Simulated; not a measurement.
Cost and result up the ladder for the cluster Ge2C4 (6 atoms). The state is a singlet with charge 0. Geometry: r2SCAN-D4/def2-SVP.

| atom | x (Å) | y (Å) | z (Å) |
| --- | --- | --- | --- |
| Ge1 | -0.563 | -0.620 | 1.781 |
| Ge2 | -0.600 | 1.077 | -1.535 |
| C3 | 0.684 | -0.354 | -0.874 |
| C4 | 0.997 | -0.306 | 0.518 |
| C5 | -0.597 | -0.637 | -0.173 |
| C6 | 0.079 | 0.841 | 0.283 |

The program on 4 threads of Arm Neoverse V2 on a shared host. Times are rough, and most runs start from the orbitals of an earlier one. r2SCAN0-D4/def2-TZVP serves as the yardstick here, not as an exact answer. Binding counts from free atoms at the same level (Ge triplet, C triplet; other spins of the atoms weren't run), without zero-point energy or a counterpoise term.

B3LYP takes the VWN-RPA correlation. Correlated methods freeze 22 core orbitals; core or outer-core shells of Ge are correlated, in sets that lack core-valence functions. Another isomer (singlet) lies 0.70 eV lower at PBE0-D4/def2-TZVP; other spin states weren't run for this one.

Correlated methods converge slowly with the basis.

```tsv
level	functions	wall time	binding energy per atom (eV)	difference from r2SCAN0-D4/def2-TZVP (eV)
PBE-D4/def2-TZVP (with forces)	220	3.2 s	4.80	0.46
B3LYP-D4/def2-TZVP	220	4.5 s	4.33	-0.02
PBE0-D4/def2-TZVP	220	4.7 s	4.57	0.22
r2SCAN-D4/def2-TZVP	220	7 s	4.53	0.18
r2SCAN0-D4/def2-TZVP	220	8.5 s	4.35	0.00
CCSD(T)/def2-TZVPP	220	3.2 min	4.30	-0.05
```
